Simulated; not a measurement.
Reaction (formal exchange of groups at the Se–B bond): `NB(O)[SeH]` + `CBCl` → `CB(Cl)[SeH]` + `NBO`

Isolated molecules relaxed with PBE0-D4/def2-TZVP; ΔE leaves out vibrations. CCSD(T)/CBS adds triple-zeta CCSD(T) − MP2 to the extrapolated MP2 energy (def2 sets, frozen cores). This one scheme is used for every species. Functionals use def2-TZVPP. HSE06 is defined as in plane-wave codes. For Se outer-core shells are correlated without core-valence functions, which leaves a few kJ/mol of doubt a bond. Scalar relativity is left out up to krypton. Each species was taken in one conformer, which may not be the lowest.

`NB(O)[SeH]`:

```xyz
8

N    -0.687    0.193    0.699
B     0.286    0.123   -0.310
O     0.804    1.212   -0.952
Se    1.040   -1.592   -0.937
H    -1.080    1.058    1.028
H    -1.057   -0.618    1.160
H     0.449    2.053   -0.658
H     0.245   -2.429   -0.031
```

`CBCl`:

```xyz
7

C     0.204    0.343   -0.600
B    -0.299   -0.312    0.710
Cl    0.354   -1.829    1.290
H     1.006   -0.196   -1.104
H     0.532    1.368   -0.392
H    -0.642    0.452   -1.290
H    -1.155    0.174    1.387
```

`CB(Cl)[SeH]`:

Cartesian coordinates in Å:
```
C 0.548 0.748 -0.101
B 0.100 -0.720 0.152
Cl 1.311 -1.949 0.510
Se -1.722 -1.358 0.116
H 1.083 1.123 0.778
H 1.269 0.776 -0.926
H -0.268 1.434 -0.329
H -2.321 -0.055 -0.201
```

`NBO`:

```xyz
7

N    -0.183    0.063   -1.051
B    -0.165   -0.102    0.336
O     0.973    0.229    1.025
H     0.607    0.414   -1.565
H    -0.982   -0.160   -1.613
H    -1.138   -0.526    0.901
H     0.888    0.082    1.967
```

Is it downhill or uphill in electronic energy at CCSD(T)/CBS, and by how much? (An estimate is asked.)

The program gave: Downhill: ΔE = -8.2 kcal/mol.

What do these levels give: revPBE-D4, PBE0-D4, r2SCAN0-D4, HSE06-D4, PBE-QIDH, revPBE, r2SCANh, LC-ωPBE, RPA@PBE/def2-TZVPP, CCSD(T)/def2-SVP, MP2/def2-QZVPP, SCS-MP2/def2-QZVPP? (Best estimate.)

The calculation gave: revPBE-D4 -8.7, PBE0-D4 -8.3, r2SCAN0-D4 -7.9, HSE06-D4 -8.3, PBE-QIDH -8.1, revPBE -8.5, r2SCANh -8.1, LC-ωPBE -7.4, RPA@PBE/def2-TZVPP -8.3, CCSD(T)/def2-SVP -8.5, MP2/def2-QZVPP -8.8, SCS-MP2/def2-QZVPP -8.2 kcal/mol.

Largest T1 diagnostic among the species: 0.012.

In def2-TZVPP, CCSD(T) changes the Hartree–Fock value by −2.8 kcal/mol (the triples alone add −0.6 kcal/mol) and MP2 changes it by −3.5 kcal/mol. From PBE to PBE0 (25 % exact exchange), in def2-TZVPP and without D4, ΔE moves by +0.8 kcal/mol. Leaving LDA and LC-ωPBE aside and taking each functional with its dispersion term where it has one, the values, not all of them listed here, spread over 1.7 kcal/mol, from PBE-D4 to BHLYP-D4.

Wall-clock times of runs on species here (7 to 8 atoms): revPBE-D4/def2-TZVPP single point (4 runs), 1.3 to 1.8 s each on 2 to 4 threads; LC-wPBE/def2-TZVPP single point (3 runs), 1.6 to 2.2 s each on 2 to 4 threads; HSE06-D4/def2-TZVPP single point, 2 s on 2 threads; r2SCAN0-D4/def2-TZVPP single point (4 runs), 2.6 to 4.6 s each on 2 to 4 threads; PBE0-D4/def2-TZVP relaxation (4 runs), 9 to 18 s each on 2 to 4 threads; PBE0-D4/def2-TZVP vibrational analysis (4 runs), 52 to 99 s each on 2 to 4 threads. They ran on Arm Neoverse V1 or Intel Xeon Platinum 8581C (where recorded). Some hosts were shared, and the program was a development build.
